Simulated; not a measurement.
Ideal-gas functions of CH3AlO2S (`O[CH]1[S][Al]1[OH]`) at 400 K and 1 bar, from a frequency run at PBE0-D4/def2-TZVP.

Molar mass 106.08 g/mol, point group C1 (symmetry number 1), electronic degeneracy 1, moments of inertia 102.445, 217.395, 303.871 u Å². Harmonic wavenumbers (cm⁻¹, unscaled): 135, 175, 259, 270, 276, 424, 448, 531, 596, 626, 956, 987, 1132, 1244, 1398, 3100, 3798, 3967.

Use S(trans) = R[1.5 ln M + 2.5 ln T − 1.1517]; rotational temperatures θ = 24.2544 K / I; S(rot) = R[ln(√π/σ · √(T³/θAθBθC)) + 1.5]; for each mode x = 1.438777 ν̃/T, S = R[x/(eˣ − 1) − ln(1 − e⁻ˣ)] and H = RT x/(eˣ − 1); 1 cm⁻¹ = 0.0119627 kJ/mol; R = 8.31446 J/(mol·K).

Task: By hand: the entropy, in J/(mol·K).

Result: Translation 173.1. Rotation: θ = 0.2368, 0.1116, 0.0798 K, giving 117.6. Vibration, mode by mode: 14.40, 12.30, 9.20, 8.88, 8.71, 5.57, 5.19, 4.09, 3.40, 3.13, 1.22, 1.12, 0.73, 0.52, 0.33, 0.00, 0.00, 0.00, in all 78.8. Electronic 0.0. Sum 369.5 J/(mol·K).

Task: By hand: H − E and G − E in kJ/mol, counted from the electronic energy.

Result: Zero-point energy ½ × 20322 × 0.0119627 = 121.6; thermal vibration 17.8; translation, rotation and pV give 4 RT = 13.3. H − E = 152.7 kJ/mol, and G − E = 152.7 − 400 × 369.5/1000 = 4.9 kJ/mol.

Vibration gives 21 % of the entropy, 14.4 J/(mol·K) of it from the mode under 150 cm⁻¹: soft modes count most, and the harmonic formula is weakest for them. The sum counts one conformer and one mirror image; others add a mixing term.

Wall times of runs on this molecule (8 atoms): PBE0-D4/def2-TZVP relaxation, 50 s; PBE0-D4/def2-TZVP vibrational analysis, 2.6 min. They ran on 2 threads of Arm Neoverse V2. The hosts were shared with other jobs. The program was a development build.
